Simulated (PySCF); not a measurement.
# Gas-phase XPS of `Oc1cccnc1`, computed

Compound: C5H5NO.
Z-matrix (Å and degrees, GFN2-xTB geometry), rows numbered from 1:
```
O 
C   1  1.3567
C   2  1.3933  1  119.19
C   3  1.3821  2  118.59  1  -179.94
C   4  1.3882  3  118.67  2    -0.05
N   5  1.3208  4  122.98  3     0.04
C   6  1.3192  5  118.55  4    -0.01
H   1  0.9651  2  110.02  3   179.80
H   3  1.0787  2  119.30  1     0.04
H   4  1.0790  3  120.59  2   179.97
H   5  1.0811  4  121.46  3  -179.98
H   7  1.0849  2  120.83  1     0.01
```

Method: delta-SCF UKS SCAN, pcX-2 on the ionised atom, pcseg-1 elsewhere, spin-free X2C in PySCF. Binding energies are ΔSCF values: E(core-ionised, relaxed orbitals) − E(ground state) at a fixed geometry, referred to the vacuum level.

Q: Give the core binding energies atom by atom.

A: 
| atom(s) | environment | level | binding energy (eV) | above the level's lowest (eV) | count |
| --- | --- | --- | --- | --- | --- |
| O1 | phenol-type oxygen | O 1s | 539.71 | 0.00 | 1 |
| C2 | aromatic carbon bearing oxygen | C 1s | 292.38 | +1.73 | 1 |
| C3 | aromatic CH carbon | C 1s | 290.72 | +0.07 | 1 |
| C4 | aromatic CH carbon | C 1s | 290.65 | 0.00 | 1 |
| C5 | aromatic CH next to a ring nitrogen | C 1s | 290.95 | +0.30 | 1 |
| N6 | pyridine-type nitrogen | N 1s | 404.64 | 0.00 | 1 |
| C7 | aromatic CH next to a ring nitrogen | C 1s | 291.14 | +0.49 | 1 |

Lowest listed C 1s: C4, bonded to 2 C (aromatic in the SMILES) and H. Highest, 1.73 eV above it: C2, bonded to O and 2 C (aromatic in the SMILES). Summing the Pauling electronegativity differences to the bonded atoms, each weighted by its formal bond order, gives -0.35 for the lowest site and +0.89 for the highest; no listed site has a larger sum than the highest.

Q: Which photon energy gives electrons from C 1s of C2 a kinetic energy of 100 eV, and what is their de Broglie wavelength?

A: hν = 292.38 + 100 = 392.38 eV, recoil neglected; λ = 12.264 Å/√(E/eV) = 1.23 Å.

Q: Which photon wavelength matches the C 1s of C2 threshold?

A: λ = hc/E = 12398.42 eV Å / 292.38 eV = 42.405 Å.

The structure is a single GFN2-xTB conformer in the gas phase; no vibrational or solvent corrections.

The run took 85 s wall on Arm Neoverse V1, one thread, on a shared host.
